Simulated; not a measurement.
fac-FeCl3(THF)3 (C12H24Cl3FeO3). Total charge 0; sextet. Geometry PBE-D4/def2-SVP; atoms count from 1.

| atom | x (Å) | y (Å) | z (Å) |
| --- | --- | --- | --- |
| Fe1 | 0.525 | -1.520 | 0.340 |
| Cl2 | 1.489 | -1.797 | 2.376 |
| O3 | -0.725 | -0.661 | -1.393 |
| C4 | -2.068 | -0.175 | -1.134 |
| C5 | -2.821 | -0.355 | -2.448 |
| C6 | -2.190 | -1.648 | -2.979 |
| C7 | -0.722 | -1.450 | -2.621 |
| H8 | -1.994 | 0.873 | -0.781 |
| H9 | -2.515 | -0.796 | -0.330 |
| H10 | -3.916 | -0.425 | -2.295 |
| H11 | -2.624 | 0.492 | -3.140 |
| H12 | -2.590 | -2.524 | -2.429 |
| H13 | -2.345 | -1.810 | -4.063 |
| H14 | -0.168 | -2.387 | -2.426 |
| H15 | -0.175 | -0.867 | -3.397 |
| Cl16 | -1.068 | -3.137 | 0.323 |
| O17 | 1.647 | 0.453 | -0.036 |
| C18 | 1.628 | 1.046 | -1.360 |
| C19 | 2.919 | 1.851 | -1.457 |
| C20 | 3.881 | 0.969 | -0.652 |
| C21 | 3.000 | 0.520 | 0.507 |
| H22 | 0.700 | 1.643 | -1.458 |
| H23 | 1.612 | 0.227 | -2.110 |
| H24 | 3.235 | 2.009 | -2.508 |
| H25 | 2.805 | 2.848 | -0.980 |
| H26 | 4.184 | 0.086 | -1.251 |
| H27 | 4.794 | 1.495 | -0.313 |
| H28 | 3.256 | -0.476 | 0.916 |
| H29 | 2.994 | 1.257 | 1.342 |
| Cl30 | 2.095 | -2.361 | -1.067 |
| O31 | -0.828 | -0.060 | 1.491 |
| C32 | -0.268 | 1.162 | 2.033 |
| C33 | -1.153 | 1.514 | 3.224 |
| C34 | -1.493 | 0.119 | 3.763 |
| C35 | -1.712 | -0.672 | 2.479 |
| H36 | -0.250 | 1.921 | 1.227 |
| H37 | 0.774 | 0.956 | 2.358 |
| H38 | -0.631 | 2.159 | 3.957 |
| H39 | -2.072 | 2.044 | 2.893 |
| H40 | -0.626 | -0.301 | 4.314 |
| H41 | -2.377 | 0.100 | 4.430 |
| H42 | -1.453 | -1.744 | 2.555 |
| H43 | -2.755 | -0.582 | 2.101 |

Single mean-field runs in def2-TZVP are fitted with def2-universal-jkfit.

**Question.** Estimate the Mulliken populations of the heavy atoms from the PBE0/def2-TZVP orbitals of the program.

**Answer.** 
```
atom  charge (e)  spin (α − β)  d electrons
 Fe1        0.72          4.18         6.07
 Cl2       -0.39          0.24            –
  O3       -0.31          0.02            –
  C4       -0.08          0.00            –
  C5       -0.17          0.00            –
  C6       -0.18          0.00            –
  C7       -0.09          0.00            –
Cl16       -0.39          0.24            –
 O17       -0.30          0.02            –
 C18       -0.08          0.00            –
 C19       -0.17          0.00            –
 C20       -0.18          0.00            –
 C21       -0.09          0.00            –
Cl30       -0.39          0.24            –
 O31       -0.30          0.02            –
 C32       -0.08          0.00            –
 C33       -0.17          0.00            –
 C34       -0.18          0.00            –
 C35       -0.09          0.00            –
```
Mulliken values depend strongly on the basis.

**Question.** Where does the spin sit?

**Answer.** Summed by element: Fe 4.18, Cl 0.72, O 0.07, C 0.02, H 0.02, of 5 unpaired in all. Largest on single atoms: Fe1 4.18, Cl16 0.24, Cl2 0.24.

**Question.** And the Mayer bond orders between heavy atoms (over 0.3)?

**Answer.** Fe1–Cl2 0.95 (2.27 Å); Fe1–Cl16 0.96 (2.27 Å); Fe1–Cl30 0.95 (2.27 Å); O3–C4 0.90 (1.45 Å); O3–C7 0.86 (1.46 Å); C4–C5 1.03 (1.53 Å); C5–C6 1.00 (1.53 Å); C6–C7 1.03 (1.52 Å); O17–C18 0.90 (1.45 Å); O17–C21 0.86 (1.46 Å); C18–C19 1.03 (1.52 Å); C19–C20 1.00 (1.53 Å); C20–C21 1.03 (1.52 Å); O31–C32 0.90 (1.45 Å); O31–C35 0.86 (1.46 Å); C32–C33 1.03 (1.52 Å); C33–C34 1.00 (1.53 Å); C34–C35 1.03 (1.52 Å).
